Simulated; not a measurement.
The numbers below are computed, except where a source is named.
The lead ion Pb+, 81 electrons, occupied as [Hg] 6p0.75 7p0.25 (fractional occupations, a model configuration). Level of theory: non-relativistic Kohn-Sham, BLYP, spin-polarised, spherical densities, point nucleus; open shells are filled with parallel spins first (spin-orbit coupling, left out, can overturn this in heavy ions); relativity is left out, which matters for an element this heavy (a radial shooting solver on a logarithmic mesh with Libxc functionals).

X-ray form factor f0, the Fourier transform of the density (f0(0) = 81):

sin(theta)/lambda (1/angstrom)  f0 (electrons)
0.05                                    79.780
0.1                                     76.987
0.15                                    73.327
0.2                                     69.308
0.25                                    65.290
0.3                                     61.424
0.4                                     54.391
0.5                                     48.445
0.6                                     43.526
0.8                                     35.827
1                                       29.712
1.25                                    23.613
1.5                                     19.275
2                                       14.600

The calculation behind this took 0.27 s (wall time) on one thread of Arm Neoverse V2. The host was shared with other jobs.
